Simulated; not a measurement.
The numbers below are computed, except where a source is named.
Species: Ra7+. Configuration: [Hg] 6p1 (the NIST ground configuration).

Level of theory: Dirac Kohn-Sham, exchange-only PBE, spin-unpolarised, spherical densities, finite nucleus; open shells fill j = l - 1/2 first; Fermi nuclear charge, rms radius 5.7211 fm (a radial shooting solver on a logarithmic mesh with Libxc functionals).

Energy parts (Ry):
total: -50045.6781
kinetic: 59897.0167
electron-nucleus: -127478.8341
Hartree: 18403.6428
exchange: -867.5035

Orbitals (lengths in bohr, moments of r in powers of bohr; <r^-3> diverges for s and p1/2; r(90%) holds 90 % of the orbital's charge):
orbital,occ.,eigenvalue (Ry),<1/r>,<r>,<r^-3>,r(90%)
1s1/2,2,-7642.557,113.4,0.01457,-,0.0269
2s1/2,2,-1408.000,28.42,0.06046,-,0.0953
2p1/2,2,-1356.953,28.39,0.04921,-,0.0829
2p3/2,4,-1130.930,21.65,0.05890,30090,0.0957
3s1/2,2,-353.5621,10.38,0.1572,-,0.232
3p1/2,2,-330.1569,10.30,0.1480,-,0.224
3p3/2,4,-278.7088,8.523,0.1655,7319,0.248
3d3/2,4,-240.6519,8.426,0.1431,1296,0.223
3d5/2,6,-229.9800,8.052,0.1484,1022,0.229
4s1/2,2,-91.07459,4.439,0.3437,-,0.493
4p1/2,2,-80.63626,4.332,0.3429,-,0.497
4p3/2,4,-67.53387,3.720,0.3785,1880,0.547
4d3/2,4,-50.63061,3.534,0.3778,308.5,0.561
4d5/2,6,-48.19560,3.403,0.3887,237.1,0.576
4f5/2,6,-26.06808,3.114,0.3847,56.37,0.601
4f7/2,8,-25.46224,3.064,0.3904,53.04,0.609
5s1/2,2,-23.44761,1.930,0.7313,-,1.03
5p1/2,2,-19.55102,1.818,0.7661,-,1.09
5p3/2,4,-16.65557,1.596,0.8457,413.4,1.21
5d3/2,4,-10.95371,1.369,0.9650,54.13,1.41
5d5/2,6,-10.53345,1.323,0.9932,41.15,1.45
6s1/2,2,-7.78257,0.8504,1.560,-,2.19
6p1/2,1,-6.59005,0.7734,1.702,-,2.40
6p3/2,0,-5.99406,0.6993,1.855,86.62,2.61
5f5/2,0,-4.85675,0.8666,1.475,4.469,2.25
5f7/2,0,-4.81104,0.8542,1.494,4.187,2.28
7s1/2,0,-3.88649,0.4615,2.868,-,3.95

The highest occupied level is 6p1/2 at -89.662 eV. The density falls to 0.001 e/bohr^3 at r = 2.98 bohr.

Time and hardware: the run behind this took 0.16 s (wall time) on one thread (processor not recorded).
